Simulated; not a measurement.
Values are calculated unless marked as measured or tabulated.
All-electron atom: No II in [Rn] 5f14 6f1 (not the ground configuration). Level of theory: Dirac Kohn-Sham, PBE, spin-unpolarised, spherical densities, finite nucleus; open shells are shared between the two j in proportion to 2j + 1; Fermi nuclear charge, rms radius 5.9 fm (estimated from 0.836 A^(1/3) + 0.57 fm) (a radial shooting solver on a logarithmic mesh with Libxc functionals).

X-ray form factor f0, the Fourier transform of the density (f0(0) = 101):

| sin(theta)/lambda (1/angstrom) | f0 (electrons) |
|---|---|
| 0.05 | 99.220 |
| 0.1 | 96.388 |
| 0.15 | 92.520 |
| 0.2 | 87.849 |
| 0.25 | 82.897 |
| 0.3 | 78.010 |
| 0.4 | 69.154 |
| 0.5 | 61.828 |
| 0.6 | 55.848 |
| 0.8 | 46.747 |
| 1 | 40.131 |
| 1.25 | 33.886 |
| 1.5 | 28.874 |
| 2 | 21.147 |

The calculation behind this needed 0.28 s (wall time) on one thread (processor not recorded).
